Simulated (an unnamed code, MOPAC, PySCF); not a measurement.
Stepwise substitution at one centre (C SiH3-C2H5). Gas-phase values, no solvent. One relaxed conformer stands for each flexible species; it need not be the lowest. Strings in code marks are SMILES.

Quantity: redistribution energy (mixed species minus the weighted end members), in eV. Semi-empirical values (MOPAC) are differences of heats of formation.

Level 1: frozen-core CCSD(T)/cc-pVDZ // PBE0-D3(BJ)/def2-SVP (unnamed code)
Level 2: PBE-D3(BJ)/def2-TZVP // PBE0-D3(BJ)/def2-SVP (PySCF)
Level 3: HF/3-21G // PBE0-D3(BJ)/def2-SVP (PySCF)
Level 4: PM6 // PBE0-D3(BJ)/def2-SVP (MOPAC)

```csv
species,level 2,level 3,level 4
3 of 4 SiH3 replaced by C2H5: `C(C)C(CC)(CC)[SiH3]`,0.258,0.255,0.420
"2 of 4 SiH3 replaced by C2H5: `CCC([SiH3])([SiH3])CC` (C–C–C–Si torsion 56°, Si–C–C–C torsion 58°)",0.361,0.393,0.61
1 of 4 SiH3 replaced by C2H5: `C(CC)([SiH3])([SiH3])[SiH3]` (C–C–C–Si torsion 62°),0.269,0.318,0.46
```

Problem. What does level 1 give for each?

Solution. 
- 3 of 4 SiH3 replaced by C2H5: `C(C)C(CC)(CC)[SiH3]`: 0.276
- 2 of 4 SiH3 replaced by C2H5: `CCC([SiH3])([SiH3])CC` (C–C–C–Si torsion 56°, Si–C–C–C torsion 58°): 0.385
- 1 of 4 SiH3 replaced by C2H5: `C(CC)([SiH3])([SiH3])[SiH3]` (C–C–C–Si torsion 62°): 0.290
